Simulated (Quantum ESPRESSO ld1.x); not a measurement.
Np46+, configuration [Kr] 4d10 4f1.

Calculated with ld1.x of Quantum ESPRESSO 7.5: Dirac Kohn-Sham, LDA (Slater exchange, Perdew-Zunger correlation), spin-unpolarised, spherical densities, point nucleus; open shells are shared between the two j in proportion to 2j + 1.

Energy parts (Ry):
part                      energy
total                  -54992.82
kinetic                 68492.82
electron-nucleus      -135182.68
Hartree                 12469.76
exchange-correlation     -772.71

Orbitals (lengths in bohr, moments of r in powers of bohr):
orbital      occ.  eigenvalue (Ry)      <r^2>
1s1/2           2         -8889.55  0.0002536
2s1/2           2         -1792.29   0.003732
2p1/2           2         -1734.25   0.002566
2p3/2           4         -1437.48   0.003730
3s1/2           2         -567.157    0.02387
3p1/2           2         -541.166    0.02141
3p3/2           4         -471.596    0.02726
3d3/2           4         -431.138    0.02039
3d5/2           6         -417.084    0.02193
4s1/2           2         -243.981    0.09966
4p1/2           2         -232.355    0.09769
4p3/2           4         -210.872     0.1176
4d3/2           4         -192.870     0.1106
4d5/2           6         -188.606     0.1161
4f5/2    0.428571         -166.841    0.09553
4f7/2    0.571429         -165.549    0.09767

The highest occupied level is 4f7/2 at -2252.4 eV. The density falls to 0.001 e/bohr^3 at r = 0.91 bohr. Summed over all electrons, <r^2> = 2.542 bohr^2, which gives a Langevin (diamagnetic) susceptibility term of -2.01 x 10^-6 cm^3/mol. For comparison, the ionisation energy in NIST's Atomic Spectra Database is 2310 eV (theoretical). In exact Kohn-Sham theory the highest level is minus the ionisation energy; the functional's error, spin-orbit coupling or QED terms that a run lacks, the filling of open shells and the uncertainty of a tabulated value can all part the two.

Beside tabulated values, note that spin-unpolarised runs miss the spin-polarisation part of the exchange energy of open shells.

Run time: the run behind this needed 1.4 s of wall time on one thread (processor not recorded).
